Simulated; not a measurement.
The same molecule with X = O, S, Se, Te. PBE0-D4/def2-TZVP geometries, multiplicity 1. Each molecule was computed in one conformer, which needn't be the lowest.

Elements past krypton have def2 core potentials. Scalar relativity is left out up to krypton.

```tsv
X	molecule	mean X–H bond length / Å	mean X–Si bond length / Å	HOMO energy (PBE/def2-TZVPP) / eV	HOMO–LUMO gap (ωB97M-V/def2-TZVPP) / eV	HOMO–LUMO gap (PBE/def2-TZVPP) / eV
O	`C[SiH](N)O`	0.959	1.649	-6.00	12.09	6.05
S	`C[SiH](N)S`	1.343	2.146	-5.86	11.50	5.53
Te	`C[SiH](N)[TeH]`	1.657	2.507	-5.22	9.76	4.07
```

Question: Give the row for X = Se, `C[SiH](N)[SeH]`. (An estimate is asked.)

Answer: The calculation gave: 
| X | molecule | mean X–H bond length / Å | mean X–Si bond length / Å | HOMO energy (PBE/def2-TZVPP) / eV | HOMO–LUMO gap (ωB97M-V/def2-TZVPP) / eV | HOMO–LUMO gap (PBE/def2-TZVPP) / eV |
| --- | --- | --- | --- | --- | --- | --- |
| Se | `C[SiH](N)[SeH]` | 1.468 | 2.289 | -5.61 | 10.92 | 5.02 |

From O to Te the mean X–H bond length rises at each step, by 0.698 Å in all; the mean X–Si bond length rises at each step, by 0.858 Å in all; the HOMO energy (PBE/def2-TZVPP) rises at each step, by 0.78 eV in all; the HOMO–LUMO gap (ωB97M-V/def2-TZVPP) falls at each step, by 2.33 eV in all; the HOMO–LUMO gap (PBE/def2-TZVPP) falls at each step, by 1.98 eV in all. Bonds lengthen as the atom grows down the group.

Spin–orbit coupling is left out; it splits and shifts lone-pair levels of the heavy atoms by tenths of an eV.

Positive LUMOs are unbound, so they and the gaps depend on the basis.

Wall-clock times of runs on species here (11 atoms): PBE0-D4/def2-TZVPP single point (4 runs), 2.1 to 3.5 s each on 2 to 4 threads; wB97M-V/def2-TZVPP single point (4 runs), 8.5 to 15 s each on 2 to 4 threads; B97M-V/def2-TZVPP single point, 11 s on 2 threads; PBE0-D4/def2-TZVP relaxation (4 runs), 23 to 36 s each on 2 to 4 threads; PBE0-D4/def2-TZVP vibrational analysis, 2.5 min on 2 threads. The processor was Arm Neoverse V2 (where recorded). Some hosts were shared with other jobs. The program was a development build.
